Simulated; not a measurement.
Results of a calculation; reference values are marked as such.
Task: All-electron atom: the dubnium ion Db15+ in [Rn] 6d2 7s2 (not the ground configuration). Code: a radial shooting solver on a logarithmic mesh with Libxc functionals. Model: scalar-relativistic Kohn-Sham, LDA (Slater exchange, Perdew-Wang correlation), spin-polarised, spherical densities, point nucleus; open shells are filled with parallel spins first (spin-orbit coupling, left out, can overturn this in heavy ions). Some entries of the table are withheld. Estimate them.

orbital  occ.  eigenvalue (hartree)  <1/r> (bohr^-1)  r(max) (bohr)
1s up       1             -5976.915            161.8       0.006172
1s down     1             -5976.915            161.8       0.006172
2s up       1             -1191.211            38.11        0.03867
2s down     1             -1191.204            38.11        0.03867
2p up       3             -932.8427            28.71        0.03478
2p down     3             -932.8361            28.71        0.03478
3s up       1             -323.8707            13.76         0.1109
3s down     1             -323.8665            13.76         0.1109
3p up       3             -254.3104            11.19         0.1176
3p down     3             -254.3060            11.19         0.1176
3d up       5             -206.9473            10.19        0.09692
3d down     5             -206.9414            10.19        0.09692
4s up       1             -99.11034            6.036         0.2456
4s down     1             -99.10370            6.036         0.2456
4p up       3             -76.51007            5.049         0.2701
4p down     3             -76.50348            5.049         0.2701
4d up       5             -58.45173            4.546         0.2723
4d down     5             -58.44420            4.546         0.2723
4f up       7             -40.87140            4.209         0.2304
4f down     7             -40.86403            4.209         0.2304
5s up       1             -34.04548            2.875         0.4913
5s down     1             -34.03029            2.875         0.4912
5p up       3             -26.39536            2.433         0.5524
5p down     3             -26.38017            2.433         0.5525
5d up       5             -19.69121            2.125         0.6029
5d down     5             -19.67424            2.125         0.6029
6s up       1             -14.16931            1.470         0.9281
6s down     1             -14.12128            1.475         0.9266
6p up       3             -11.47354            1.254          1.059
6p down     3             -11.41100            1.257          1.058
6d up       2              -8.96614            1.078            (1)
6d down     0              -8.89875            1.078            (2)
7s up       1              -7.49929           0.8424          1.639
7s down     1              -7.45507           0.8374          1.642
7p up       0                   (3)           0.7393            (4)
7p down     0                   (5)           0.7350            (6)
7d up       0              -5.24232           0.6501          2.134
7d down     0              -5.22113           0.6473          2.141

Result: 
(1) 6d up r(max) (bohr): 1.210
(2) 6d down r(max) (bohr): 1.209
(3) 7p up eigenvalue (hartree): -6.37095
(4) 7p up r(max) (bohr): 1.861
(5) 7p down eigenvalue (hartree): -6.34008
(6) 7p down r(max) (bohr): 1.866

The run behind this took 0.43 s on one thread (processor not recorded).
